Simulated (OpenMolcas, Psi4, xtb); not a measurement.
CH6AlNO (SMILES [CH3][Al]([NH2])[OH]): methods side by side

CH6AlNO: 10 atoms, total charge 0, spin state singlet. SMILES: `[CH3][Al]([NH2])[OH]`. The coordinates come from a PBE0-D4/def2-TZVP relaxation. This is one conformer, not always the lowest.

Quantity: the vertical ionisation energy (to the doublet cation), in eV. The values are calculated.

```tsv
level	kind	program	value (eV)	less CCSD(T)/6-31G*	CPU time (all runs)
GFN1-xTB	semi-empirical	xtb	14.36	+5.13	-
HF/6-31G* (spherical functions)	Hartree–Fock	OpenMolcas	8.27	-0.96	-
SVWN5/6-31G* (spherical functions)	LDA	OpenMolcas	9.27	+0.04	-
revPBE/6-31G* (spherical functions)	GGA	OpenMolcas	9.03	-0.20	-
r2SCAN/6-31G* (spherical functions)	meta-GGA	OpenMolcas	9.25	+0.02	-
B3LYP/6-31G* (spherical functions)	global hybrid	OpenMolcas	9.42	+0.19	-
B3LYP/6-31G* (Cartesian functions)	global hybrid	OpenMolcas	9.42	+0.19	-
CAM-B3LYP/6-31G* (spherical functions)	range-separated hybrid	Psi4	9.57	+0.34	42 s
CCSD(T)/6-31G* (spherical functions), open shells restricted	coupled cluster or CI	OpenMolcas	9.23	0.00	-
```

CCSD(T)/6-31G* (spherical functions), open shells restricted is the highest level here, not the true value. The values span 8.27 to 14.36 eV. The xTB values lack the empirical shift that such differences need. CPU times are rough (shared hosts, several kinds of processor): they show what a rung costs within a factor of a few.

Hardware used for the timed runs behind this: one thread of Intel Xeon 6975P-C (Granite Rapids) or Intel Xeon Platinum 8259CL (Skylake/Cascade Lake). The machines were shared with other jobs.
